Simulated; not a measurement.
An input meant for the cluster TaTe2 (charge 0, doublet).

```yaml
crystal:
  periodic: [false, false, false]
  atoms:
    - {symbol: Ta, position_ang: [0.658543, -0.029392, -0.140907]}
    - {symbol: Te, position_ang: [-0.106590, 2.149136, -0.385522]}
    - {symbol: Te, position_ang: [-0.593419, -1.931531, 0.665091]}
basis:
  gaussian: {orbitals: def2-SVPD}
magnetization: {spin_polarized: true, initial_magnetization: 1}
hamiltonian: {xc: {name: SVWN5}}
scf: {omitted_lower_state_checks: [starts]}
relax: {f_tol: 0.001, max_steps: 1}
```

```sh
$ dft run in.yaml --threads 4 --pin off --events-out ev --progress --plain --max-ram 3916MiB
```

It prints (some lines left out):

```
Functional definition: SVWN5
1076 factors; their error is unknown
mean field evaluation 1: about -16111.6081 eV, gradient 2.0e1 eV
mean field evaluation 2: about -16092.1985 eV, gradient 5.4e1 eV
mean field evaluation 4: about -16111.1920 eV, gradient 2.3e1 eV
mean field evaluation 8: about -16114.2242 eV, gradient 2.0e-3 eV
mean field -16114.22417510 eV, -592.1868158213 hartree, gradient 8.4e-6 eV, S^2 0.768780; 0 other end points of the search recorded, 0 dependent functions left out
reference -16114.22422900 eV, -592.1868178024 hartree; 31, 30 occupied and 74, 75 virtual orbitals, 1076 factors
relax step   1: F+E_penalty+E_count = -16114.22417510 eV  Δ(F+E_penalty+E_count) = +0.000e0 eV  max|allowed force component| = 4.424e0 eV/Å  Δτ_max = 0.0000 Å  (48 SCF iters, accepted)
Error: geometry relaxation did not converge after 1 steps: max|allowed force component| = 4.42e0 eV/Å (threshold 1.0e-3). Raise `relax.max_steps` over both its present limit and 1, loosen `relax.f_tol`, or start from a geometry closer to equilibrium. Where this run's directory can be resumed (`checkpoint.write`), a resume goes on for up to `relax.max_steps` more
```

In this input the relaxation is allowed too few steps for its threshold. The SCF steps converged, but the relaxation ran out of steps.

Timing: the run behind this (3 atoms in its input) lasted 1.1 s of wall time on 4 threads of Arm Neoverse V2. The host was shared with other jobs. The program was a development build.
